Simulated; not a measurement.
Ionisation ladder of lithium, from Li to Li2+. Each ion is in the ground configuration listed by NIST, and IE = E(next ion) - E(this ion), with E = 0 for the bare nucleus. All-electron calculation, scalar-relativistic Kohn-Sham, PBE, spin-unpolarised, spherical densities, point nucleus; without spin polarisation the odd electron is poorly described. Program: a radial shooting solver on a logarithmic mesh with Libxc functionals.

[
 {"species": "Li", "configuration": "[He] 2s1", "E (hartree)": "-7.45220", "IE, Delta-SCF (eV)": "5.296", "-e(HOMO) (eV)": "2.874", "HOMO": "2s", "<r> HOMO (bohr)": "3.91", "IE, NIST (eV)": "5.392", "kind": "exp.", "error (eV)": "-0.095"},
 {"species": "Li+", "configuration": "[He]", "E (hartree)": "-7.25756", "IE, Delta-SCF (eV)": "79.266", "-e(HOMO) (eV)": "60.415", "HOMO": "1s", "<r> HOMO (bohr)": "0.579", "IE, NIST (eV)": "75.640", "kind": "theory", "error (eV)": "+3.626"},
 {"species": "Li2+", "configuration": "1s1", "E (hartree)": "-4.34457", "IE, Delta-SCF (eV)": "118.22", "-e(HOMO) (eV)": "98.921", "HOMO": "1s", "<r> HOMO (bohr)": "0.515", "IE, NIST (eV)": "122.45", "kind": "theory", "error (eV)": "-4.2"}
]

Reference values: NIST Atomic Spectra Database (exp. = measured, semi-emp. = semi-empirical, theory = theoretical value adopted there). The ionisation energy per charge of the ion left behind rises most, in proportion, at Li+ ([He]), from 5.296 to 39.633 eV. Spin polarisation and multiplet splitting are left out, so open shells lie too high by an amount that depends on their filling.

Timing: 3 timed runs behind this took 0.03 to 3.6 s of wall time each, on one thread (processor not recorded).
